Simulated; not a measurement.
H₇Ge₃, charge +1, singlet, geometry from GFN2-xTB (a state made from the parent by changing its charge), atoms displaced at random by about 0.03 Å a coordinate; HF/STO-3G, gradient.

Here is a job for the program.
Input:
```yaml
crystal:
  periodic: [false, false, false]
  atoms:
    - {symbol: Ge, position_ang: [2.40605867, 0.35206301, 0.19707102]}
    - {symbol: Ge, position_ang: [0.01462325, -0.21050114, -0.38359381]}
    - {symbol: Ge, position_ang: [-2.35966233, -0.04845408, 0.17099794]}
    - {symbol: H, position_ang: [2.98544520, -1.07599068, 0.51311694]}
    - {symbol: H, position_ang: [2.39411633, 1.21746639, 1.43139710]}
    - {symbol: H, position_ang: [3.00003934, 0.98385948, -1.02560293]}
    - {symbol: H, position_ang: [0.06905857, -1.07329693, -1.73264103]}
    - {symbol: H, position_ang: [-2.88874219, -1.44579810, 0.30616021]}
    - {symbol: H, position_ang: [-3.05545340, 0.65472225, -0.95459446]}
    - {symbol: H, position_ang: [-2.52748562, 0.70421150, 1.45407953]}
basis:
  gaussian:
    orbitals: STO-3G
hamiltonian:
  xc: hf
total_charge: 1
output: {forces: true}
```

What the program printed (banner, timings and long lists left out):

```
Functional definition: HF
634 factors; integrals over basis functions are off by at most 3.5e-5 eV
mean field evaluation 1: about -167599.6819 eV, gradient 1.2e1 eV
mean field evaluation 2: about -167599.6829 eV, gradient 1.2e1 eV
mean field evaluation 4: about -167600.5044 eV, gradient 6.4e-1 eV
mean field evaluation 8: about -167600.5088 eV, gradient 1.5e-5 eV
mean field -167600.50876390 eV, -6159.2050933683 hartree, gradient 1.5e-5 eV, S^2 0.000000; 0 other end points of the search recorded, 0 dependent functions left out
the calculation of the forces begins
reference -167600.50876390 eV, -6159.2050933683 hartree; 51, 51 occupied and 10, 10 virtual orbitals, 634 factors
Total energy: -167600.50876390 eV, -6159.2050933683 hartree
Atom 0 at     2.406059     0.352063     0.197071 Å, force     0.329050    -1.100169     0.871747 eV/Å
Atom 1 at     0.014623    -0.210501    -0.383594 Å, force     0.622591    -1.380609    -2.503578 eV/Å
Atom 2 at    -2.359662    -0.048454     0.170998 Å, force    -1.270430     0.225114     0.685958 eV/Å
Atom 3 at     2.985445    -1.075991     0.513117 Å, force    -0.930129     2.322859    -0.604155 eV/Å
Atom 4 at     2.394116     1.217466     1.431397 Å, force    -0.005840    -0.817252    -1.367634 eV/Å
Atom 5 at     3.000039     0.983859    -1.025603 Å, force    -0.687965    -0.604421     1.135129 eV/Å
Atom 6 at     0.069059    -1.073297    -1.732641 Å, force    -0.047402     1.420885     2.245664 eV/Å
Atom 7 at    -2.888742    -1.445798     0.306160 Å, force     0.767581     1.193828    -0.183373 eV/Å
Atom 8 at    -3.055453     0.654722    -0.954594 Å, force     0.924932    -0.602937     0.882483 eV/Å
Atom 9 at    -2.527486     0.704211     1.454080 Å, force     0.297612    -0.657297    -1.162242 eV/Å
Dipole moment:     0.125799    -0.061885    -0.149856 e Å
```
